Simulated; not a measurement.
Exchange energies: the exact (Fock) value of the Kohn-Sham orbitals and density-functional approximations, as 100 (|E| - |E exact|)/|E exact|, negative where the magnitude is too small. Species: V11+ [Ne] 3s2; La3+ [Xe]; O4+ [He] 2s2; Po38+ [Kr] 4d10. Method: non-relativistic Kohn-Sham, PBE, spin-polarised, spherical densities, point nucleus; computed with a radial shooting solver on a logarithmic mesh with Libxc functionals. Every spin shell is full or empty, so the densities are truly spherical. Functionals are evaluated on that one density, not self-consistently.

functional           V11+      La3+       O4+     Po38+
exact (hartree)  -36.5747  -193.720  -5.94578  -310.711
LDA                 -7.92     -4.63    -12.69     -4.40
PBE                 -0.56     -0.43     -0.93     -0.42
PBEsol              -3.48     -2.18     -5.21     -2.06
revPBE              -0.14     -0.30     +0.27     -0.28
PW91                -0.14     -0.01     -0.60     -0.03
OPTX                +0.09     +1.35     0.00     +1.66
AM05                -6.91     -4.33    -10.02     -4.07
SOGGA               -3.52     -2.19     -5.35     -2.08
B86b                +0.06     -0.02     -0.07     -0.04
revTPSS             -0.57     -0.94     +0.31     -0.94
r2SCAN              -0.11     -0.14     -0.44     -0.19

Cost: 4 timed runs behind this took 0.14 to 0.32 s of wall time each, on one thread (processor not recorded).
